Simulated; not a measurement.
```yaml
crystal:
  periodic: [true, true, true]
  atoms:
    - {symbol: Zr, position_ang: [0.000008, 0.000001, -0.000002]}
    - {symbol: Cl, position_ang: [0.010761, -0.014879, 2.328662]}
    - {symbol: Cl, position_ang: [2.191948, 0.010694, -0.786344]}
    - {symbol: Cl, position_ang: [-1.106272, 1.903440, -0.758992]}
    - {symbol: Cl, position_ang: [-1.096435, -1.899256, -0.783324]}
basis:
  gaussian: {orbitals: def2-mTZVP}
magnetization: {spin_polarized: true, initial_magnetization: 2}
hamiltonian: {xc: {name: B3LYP}}
output: {forces: true}
```

```sh
$ dft run in.yaml --threads 2 --pin off --events-out ev --progress --plain --max-ram 4352MiB
```

Question: Predict how the program answers.

Answer: The program refused the input. The species is marked periodic without a cell.
```
Error: YAML parse error: error: line 2 column 3: crystal: missing field `lattice` (a structure is typed as `lattice` and `atoms`, a molecule's as `atoms` in Å alone, or read from a run's directory, `checkpoint`)
 --> <input>:2:3
1 | crystal:
2 |   periodic: [true, true, true]
3 |   atoms:
4 |     - {symbol: Zr, position_ang: [0.000008, 0.000001, -0.000002]}
```

Timing: the run behind this (5 atoms in its input) lasted 0.05 s of wall time on 2 threads of Arm Neoverse N1. The host was shared, so the time is rough. The program was a development build.
